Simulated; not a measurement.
A set of 12 reactions (ligand exchange), with CCSD(T)/CBS values in kJ/mol:

```json
{"reaction": "`CC#CC[SiH3]` + `F[SiH2]N[SiH3]` → `F[SiH2]N([SiH3])[SiH3]` + `CC#CC`", "ΔE": "-58.4"}
{"reaction": "`[BH2][GeH2][O][SiH2]F` + `C[SiH2][SiH2]S` → `BS[SiH2][SiH2]C` + `F[SiH2][O][GeH3]`", "ΔE": "-107.6"}
{"reaction": "`NC[SiH2][AlH2]` + PH₃ → `[AlH2][SiH2]P` + CH₃NH₂", "ΔE": "-40.8"}
{"reaction": "`C[C@@H]1[AlH][Si@H]1[SiH3]` + `[SH][GeH3]` → `[SiH3][S][GeH3]` + `C[CH]1[AlH][SiH2]1`", "ΔE": "-48.0"}
{"reaction": "`NC[SiH2][AlH2]` + NH₃ → `NC[SiH2]N` + `[AlH3]`", "ΔE": "-47.7"}
{"reaction": "`[SiH3][In]([Cl])[Cl]` + `C1NCS1` → `[SiH3]N1CSC1` + `[Cl][InH][Cl]`", "ΔE": "1.3"}
{"reaction": "`N/C(Cl)=[CH]/[GeH3]` + H–F → `[F][GeH3]` + `C=C(N)Cl`", "ΔE": "-50.6"}
{"reaction": "`O[SiH2][SnH2][Cl]` + `O[Si](O)(O)O` → `O[SiH2]O[Si](O)(O)O` + `[Cl][SnH3]`", "ΔE": "-104.0"}
{"reaction": "`FC(F)[SiH2][SiH3]` + `OB(Cl)Cl` → `[SiH3]OB(Cl)Cl` + `FC(F)[SiH3]`", "ΔE": "-84.6"}
{"reaction": "`OB[NH][AlH2]` + HBr → `[AlH2][Br]` + `NBO`", "ΔE": "-82.3"}
{"reaction": "`CO[SiH2][SiH](O)F` + `O[SiH](O)S` → `O[SiH](O)S[SiH](O)F` + `CO[SiH3]`", "ΔE": "-102.0"}
{"reaction": "`C[NH][AlH][Cl]` + `N=C=O` → `O=C=[N][AlH][Cl]` + CH₃NH₂", "ΔE": "-46.9"}
```

Gas-phase electronic energies from the program, PBE0-D4/def2-TZVP geometries. CCSD(T)/CBS is the MP2 limit (def2-TZVPP, def2-QZVPP) plus CCSD(T) − MP2 in def2-TZVPP, frozen cores. This one scheme is used for every species. Functionals use def2-TZVPP. B3LYP here is the variant with VWN-RPA as its local correlation; programs differ in this. def2 core potentials past Kr. For Br, Ge, In, Sn outer-core shells are correlated without core-valence functions, which leaves a few kJ/mol of doubt a bond. Scalar relativity is left out up to krypton. Each species was taken in one conformer, which may not be the lowest.

(1) Give the mean, mean absolute and largest difference (level minus CCSD(T)/CBS, kJ/mol) for: PBE-D4, PBE0-D4, PBE, B3LYP, HF/def2-TZVPP, MP2/def2-TZVPP, SCS-MP2/def2-TZVPP, CCSD/def2-TZVPP, CCSD(T)/def2-TZVPP, MP2/def2-QZVPP, SCS-MP2/def2-QZVPP, HF/CBS(def2), MP2/CBS(def2), CCSD/CBS(def2). (Estimate.)

The largest T1 diagnostic in the set is 0.018, for `N=C=O` (customary mark 0.02).

CCSD(T)/CBS is a level of theory with its own doubt, and the functionals carry their triple-zeta basis error, so these figures describe this set and don't rank the functionals.

Results:

(1) The calculation gave: 
```
             level   mean  mean absolute  largest
            PBE-D4    8.6           11.0     27.2
           PBE0-D4    4.5            7.0     19.7
               PBE    9.2           12.7     27.3
             B3LYP    0.1            5.3    -26.3
     HF/def2-TZVPP  -12.4           15.5    -39.2
    MP2/def2-TZVPP   -3.9            4.8     -9.6
SCS-MP2/def2-TZVPP   -5.0            5.9    -12.1
   CCSD/def2-TZVPP   -1.2            3.8    -10.9
CCSD(T)/def2-TZVPP   -0.1            2.4     -7.8
    MP2/def2-QZVPP   -4.1            4.7    -10.4
SCS-MP2/def2-QZVPP   -5.3            5.6    -12.7
      HF/CBS(def2)  -13.4           16.4    -42.6
     MP2/CBS(def2)   -3.8            4.9    -10.9
    CCSD/CBS(def2)   -1.1            2.4     -4.6
```

Wall-clock times of runs on species here (2 to 14 atoms): PBE-D4/def2-TZVPP single point (46 runs), 0.2 to 6.5 s each on 2 to 4 threads, plus one NVIDIA H100 GPU for 3 of the runs; PBE0-D4/def2-TZVPP single point (46 runs), 0.15 to 6.5 s each on 2 to 4 threads, plus one NVIDIA H100 GPU for 3 of the runs; CCSD(T)/def2-QZVPP single point (11 runs), 0.75 to 34 s each on 2 threads, plus one NVIDIA H100 GPU for 5 of the runs; PBE0-D4/def2-TZVP relaxation (46 runs), 0.76 s to 2.8 min each on 2 to 4 threads, plus one NVIDIA H100 GPU for 4 of the runs; CCSD(T)/def2-TZVPP single point (46 runs), 0.25 s to 13 min each on 2 to 4 threads, plus one NVIDIA H100 GPU for 6 of the runs; PBE0-D4/def2-TZVP vibrational analysis (34 runs), 1.2 s to 4.2 min each on 2 to 4 threads, plus one NVIDIA H100 GPU for one of the runs. They ran on various AMD EPYC, Arm Neoverse and Intel Xeon processors (where recorded). Some hosts and some GPUs were shared, so the times are rough. The program was a development build.
